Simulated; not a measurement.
Problem. The mean radii <r> (bohr) of the occupied orbitals of an atom or ion are listed with their occupations. Method: scalar-relativistic Kohn-Sham, BLYP, spin-polarised, spherical densities, point nucleus; computed with a radial shooting solver on a logarithmic mesh with Libxc functionals.

orbital  occ.      <r>
1s down     1  0.01138
1s up       1  0.01138
2s up       1  0.04775
2s down     1  0.04775
2p up       3  0.04633
2p down     3  0.04633
3s up       1   0.1238
3s down     1   0.1238
3p up       3   0.1312
3p down     3   0.1312
3d up       5   0.1202
3d down     5   0.1201
4s up       1   0.2653
4s down     1   0.2653
4p up       3   0.2917
4p down     3   0.2917
4d up       5   0.3013
4d down     5   0.3012
4f up       7   0.2897
4f down     7   0.2897
5s up       1   0.5340
5s down     1   0.5339
5p up       3   0.6099
5p down     3   0.6097
5d up       5   0.7003
5d down     5   0.7002
6s up       1    1.154
6s down     1    1.155
6p up       3    1.444
6p down     3    1.447
5f up       7   0.9511
5f down     6   0.9535

Name the element and its charge. Open shells, if any, are filled with parallel spins first.

Solution. Z = 103, lawrencium, charge +4: Lr4+ in [Rn] 5f13. The 1s radius gives Z: for a bare nucleus <r> = (2 gamma + 1)/(2Z) with gamma = sqrt(1 - (Z/c)^2), 0.01126 bohr for Z = 103, and screening makes it slightly larger (0.01138 here). The occupations add up to 99, and the charge is Z minus that.

Cost: the calculation behind this took 0.31 s of wall time on one thread (processor not recorded).
